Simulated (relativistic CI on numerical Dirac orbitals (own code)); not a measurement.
## Judd-Ofelt analysis for No⁴⁺

These numbers are calculated, not measured: Dirac-Coulomb-Breit CI, orbitals from a KLI potential per configuration, QED by a radiative potential, valence Slater integrals scaled by 0.7 (own radial code, finite nucleus).

Configuration 5f12 alone, in intermediate coupling. Take Ω₂ = 4.04, Ω₄ = 3.3, Ω₆ = 3.8 (10⁻²⁰ cm²) and refractive index n = 1.57 as given. A_ED = 64π⁴e²ν³ n(n² + 2)²/[27h(2J + 1)] Σ Ω_λ |U^λ|², in Gaussian units with ν in cm⁻¹, and A_MD is n³ times the free-ion magnetic-dipole rate; a dash marks a rate that is forbidden or under 2 % of the level's free-ion decay.

Emitting level 1D_2 at 48207 cm⁻¹ (radiative decay alone: multiphonon quenching in a host is left out, and the level can lie too high or too low):

| To | ν (cm⁻¹) | U² squared | U⁴ squared | U⁶ squared | Free-ion A(M1) (s⁻¹) |
| --- | --- | --- | --- | --- | --- |
| 3H_6 | 48207 | 0.0000 | 0.0555 | 0.0008 | - |
| 3F_4 | 45134 | 0.0104 | 0.0168 | 0.0012 | - |
| 1D_2 | 35318 | 0.0005 | 0.0066 | 0.0000 | - |
| 3H_5 | 30715 | 0.0000 | 0.2463 | 0.3516 | - |
| 3F_4 | 27216 | 0.2465 | 0.0213 | 0.0484 | - |
| 3F_3 | 26395 | 0.0353 | 0.1583 | 0.0000 | 172 |
| 3P_0 | 19339 | 0.0260 | 0.0000 | 0.0000 | - |
| 3P_2 | 17106 | 0.0188 | 0.0021 | 0.0000 | 72.6 |
| 1I_6 | 13637 | 0.0000 | 0.1264 | 0.9494 | - |
| 3P_1 | 10693 | 0.0054 | 0.0000 | 0.0000 | - |
| 3H_4 | 10204 | 0.6054 | 0.0481 | 0.0347 | - |

Q: Give the rates, branching ratios and the radiative lifetime.

A: The rates are:

| To | λ (nm) | A_ED (s⁻¹) | A_MD (s⁻¹) | β (%) |
| --- | --- | --- | --- | --- |
| 3H_6 | 207 | 10500 | 0 | 14.2 |
| 3F_4 | 222 | 4720 | 0 | 6.4 |
| 1D_2 | 283 | 523 | 0 | 0.7 |
| 3H_5 | 326 | 31300 | 0 | 42.3 |
| 3F_4 | 367 | 12700 | 0 | 17.1 |
| 3F_3 | 379 | 6160 | 667 | 9.2 |
| 3P_0 | 517 | 382 | 0 | 0.5 |
| 3P_2 | 585 | 209 | 281 | 0.7 |
| 1I_6 | 733 | 5140 | 0 | 6.9 |
| 3P_1 | 935 | 13.5 | 0 | 0.0 |
| 3H_4 | 980 | 1460 | 0 | 2.0 |

τ_rad = 1.35e-05 s. Computed level positions enter as ν³, so measured ones would change the rates. For the strongest line (326 nm) and an assumed effective width Δλ = 3.2 nm (300 cm⁻¹), the Füchtbauer-Ladenburg formula σ = λ⁴A/(8πcn²Δλ) gives a peak emission cross-section of 6 × 10⁻²⁰ cm². The line to 3H_4 has a large U² element and is therefore hypersensitive to the surroundings through Ω₂.

The run behind this needed 0.17 s on one thread (processor not recorded).
